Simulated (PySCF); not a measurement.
Intended: BeBrCl (SMILES [Cl][Be][Br]), singlet, at a GFN2-xTB geometry (such geometries of metal compounds can be far from the true shape), BLYP/def2-SVP, TDA (PySCF).

Here is a job for PySCF.
```python
from pyscf import gto, scf, dft, tdscf

mol = gto.Mole()
mol.atom = '''
    Be   -0.00000000   -0.00000000   -0.68251930
    Cl   -0.00000000   -0.00000000   -2.43903866
    Br    0.00000000    0.00000000    1.26267813
'''
mol.basis = 'def2-svp'
mol.verbose = 3
mol.build()

mf = dft.RKS(mol)
mf.xc = 'blyp'
mf.kernel()
td = mf.TDDFT_TDA()
td.nstates = 5
td.kernel()
td.analyze()
```

What the program printed (banner, timings and long lists left out):

```
converged SCF energy = -3048.77837162887
Traceback (most recent call last):
  File "input.py", line 16, in <module>
  File "site-packages/pyscf/scf/hf.py", line 1813, in __getattr__
AttributeError: 'RKS' object has no attribute 'TDDFT_TDA'
```

Task: Find the mistake and give the fix.

Result: The class name is misspelt. The run stops with an error: `AttributeError: 'RKS' object has no attribute 'TDDFT_TDA'`. Mend: TDA.
```diff
 mf.kernel()
-td = mf.TDDFT_TDA()
+td = mf.TDA()
 td.nstates = 5
```
The mended run converges to -3048.77837 Eh.
